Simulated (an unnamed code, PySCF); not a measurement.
Molecule: CH$_{4}$NO (charge +1, singlet). SMILES: NC=[OH+]
Geometry from a B3LYP-D3(BJ)/def2-TZVP (unnamed code) optimisation:
```xyz
7

N     -1.0990     0.2421     0.0493
C      0.1829     0.3869    -0.0655
O      1.0650    -0.5432    -0.0064
H     -1.5501    -0.6536     0.2031
H     -1.7032     1.0534    -0.0146
H      0.5909     1.3796    -0.2292
H      0.7372    -1.4496     0.1397
```
Charge +1, spin multiplicity 1.

Property: vertical electron affinity (to the doublet state of charge +0; a negative value means that the extra electron is unbound and the number depends on the basis; each state is the SCF solution reached for its spin), in eV. Cores are frozen in the correlated levels unless marked. UHF or UKS for open shells. No spin-orbit coupling. Non-relativistic. 

```tsv
level	program	vertical electron affinity (eV)
SVWN5/def2-TZVPD	unnamed code	4.70
PBE/def2-TZVPD	unnamed code	4.60
r2SCAN/def2-TZVPD	unnamed code	4.65
B3LYP/def2-TZVPD	unnamed code	…
PBE0/def2-TZVPD	unnamed code	4.69
BHLYP/def2-TZVPD	unnamed code	4.68
M06-2X/def2-TZVPD	PySCF	4.65
wB97X-V/def2-TZVPD	unnamed code	4.60
wB97X/def2-TZVPD	unnamed code	…
B2PLYP/def2-TZVPD	unnamed code	4.56
SCS-MP2/aug-cc-pVDZ	unnamed code	…
```

**Question.** Complete the blanks.

**Answer.** 
- B3LYP/def2-TZVPD, vertical electron affinity (eV): 4.73
- wB97X/def2-TZVPD, vertical electron affinity (eV): 4.63
- SCS-MP2/aug-cc-pVDZ, vertical electron affinity (eV): 4.24
